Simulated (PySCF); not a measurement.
Geometry (Å), X unknown:
```tsv
atom	x	y	z
X1	0.19	0.04	-2.55
N2	0.08	0.01	-0.23
C3	-0.01	-0.02	0.92
C4	-0.14	-0.06	2.35
H5	-1.21	-0.12	2.63
H6	0.29	0.86	2.79
H7	0.39	-0.94	2.75
Cl8	2.52	0.06	-2.82
Cl9	-1.00	2.02	-2.91
Cl10	-0.98	-1.95	-2.92
```

Total charge 0, multiplicity 1, PBE0-D3(BJ)/def2-SVP geometry.

GIAO shieldings of the other atoms, PBE0, x2c-TZVPall-2c with free s on X and pcSseg-1 elsewhere, two-component X2C with screened spin–orbit coupling, gas phase (PySCF).

```tsv
atoms	spin-free (ppm)	with spin–orbit (ppm)
N2	21.2	21.6
C3	62.0	62.1
C4	183.2	183.7
H5/H6/H7	29.01	29.03
```

The difference holds spin–orbit coupling.

**Question.** What is X, and roughly what is its own shielding with spin–orbit coupling?

**Answer.** X is indium (In); σ = 4029 ppm at X1. The compound is In(NCMe)Cl3, C2H3Cl3InN.

Of two timed runs behind this (inputs of 10 atoms), the shorter took 57 s of wall time and the longer 2.8 min, on one thread of AMD EPYC 9R14. The hosts were shared, so the times are rough.
